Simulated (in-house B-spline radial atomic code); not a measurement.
Whole-atom quantities along the 1-electron series, configuration 1s1. Breit and QED terms are first order and not part of the total energy; the density at the nucleus is averaged over the nuclear charge. Computed with an all-electron radial atomic-structure program (B-spline basis): Dirac-Hartree-Fock, average of the configuration, finite nuclei.

```
  ion   Z  E/Z² (Eh)  Σ<r²> (bohr²)  n(0)/Z³ (bohr⁻³)  Lamb diamagnetic shielding (ppm)  self-energy (eV)  vacuum polarisation (eV)  Dirac less non-relativistic energy (Eh)
Ir76+  77   -0.54704      0.0004094            1.5386                           1650.02             178.8                   -35.425                                  -278.87
Pt77+  78   -0.54852     0.00039641            1.5979                           1681.41            187.56                   -37.724                                  -295.18
Au78+  79   -0.55004      0.0003839             1.662                           1713.37            196.68                   -40.162                                  -312.28
Hg79+  80          ?              ?                 ?                                 ?                 ?                         ?                                        ?
Tl80+  81   -0.55318     0.00036024            1.7978                           1779.04            216.06                   -45.476                                  -348.94
Pb81+  82   -0.55482     0.00034904            1.8703                           1812.81            226.34                    -48.37                                  -368.58
Bi82+  83   -0.55649     0.00033825            1.9474                           1847.24            237.03                   -51.436                                  -389.13
Po83+  84          ?              ?                 ?                                 ?                 ?                         ?                                        ?
At84+  85          ?              ?                 ?                                 ?                 ?                         ?                                        ?
Rn85+  86   -0.56173     0.00030806            2.1835                           1954.62            271.77                   -61.728                                  -456.57
```

Q: Fill in the row of Hg79+.

A: E/Z² (Eh): -0.55159; Σ<r²> (bohr²): 0.00037185; n(0)/Z³ (bohr⁻³): 1.7271; Lamb diamagnetic shielding (ppm): 1745.89; self-energy (eV): 206.18; vacuum polarisation (eV): -42.741; Dirac less non-relativistic energy (Eh): -330.18.

Q: Fill in the row of Po83+.

A: E/Z² (Eh): -0.55819; Σ<r²> (bohr²): 0.00032783; n(0)/Z³ (bohr⁻³): 2.025; Lamb diamagnetic shielding (ppm): 1882.34; self-energy (eV): 248.16; vacuum polarisation (eV): -54.678; Dirac less non-relativistic energy (Eh): -410.62.

Q: Fill in the row of At84+.

A: E/Z² (Eh): -0.55995; Σ<r²> (bohr²): 0.00031776; n(0)/Z³ (bohr⁻³): 2.1181; Lamb diamagnetic shielding (ppm): 1918.23; self-energy (eV): 259.74; vacuum polarisation (eV): -58.134; Dirac less non-relativistic energy (Eh): -433.16.

Q: With what power of Z does the column «Σ<r²> (bohr²)» change over this range?

A: A fit of the logarithm of its size against log Z from Z = 77 to 86 has slope -2.57. Unscreened non-relativistic hydrogenic orbitals would give -2.

Timing: 20 timed runs behind this took 0.01 to 0.19 s of wall time each (median 0.04 s), on one thread (processor not recorded).
